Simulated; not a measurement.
The numbers below are computed, except where a source is named.
Se+, 33 electrons, occupied as [Ar] 3d10 4s2 4p2.75 5p0.25 (fractional occupations, a model configuration).

Code: a radial shooting solver on a logarithmic mesh with Libxc functionals. Model: Dirac Kohn-Sham, PBE, spin-unpolarised, spherical densities, finite nucleus; open shells are shared between the two j in proportion to 2j + 1; Fermi nuclear charge, rms radius 4.14 fm.

Energy parts (hartree):
part                       energy
total                 -2429.58218
kinetic                2487.82006
electron-nucleus      -5852.01808
Hartree                1022.15919
exchange-correlation    -87.54336

Orbitals (lengths in bohr, moments of r in powers of bohr):
orbital,occ.,eigenvalue (hartree),<1/r>
1s1/2,2,-459.8501,34.56
2s1/2,2,-59.48634,7.685
2p1/2,2,-53.41136,7.650
2p3/2,4,-51.87662,7.414
3s1/2,2,-8.29157,2.499
3p1/2,2,-6.21394,2.378
3p3/2,4,-5.99807,2.322
3d3/2,4,-2.41857,2.042
3d5/2,6,-2.38565,2.027
4s1/2,2,-1.03835,0.7637
4p1/2,0.916667,-0.62326,0.6333
4p3/2,1.83333,-0.60643,0.6211
5s1/2,0,-0.22242,0.2620
4d3/2,0,-0.15770,0.3024
4d5/2,0,-0.15710,0.3009
5p1/2,0.0833333,-0.15093,0.2056
5p3/2,0.166667,-0.14898,0.2030

The highest occupied level is 5p3/2 at -4.054 eV. The configuration is held as typed, so some empty levels lie below it. The density falls to 0.001 e/bohr^3 at r = 3.90 bohr. Summed over all electrons, <r^2> = 40.35 bohr^2, which gives a Langevin (diamagnetic) susceptibility term of -32 x 10^-6 cm^3/mol. The electron density at the nucleus is 3.976e+04 e/bohr^3.

Timing: the run behind this needed 0.19 s (wall time) on one thread (processor not recorded).
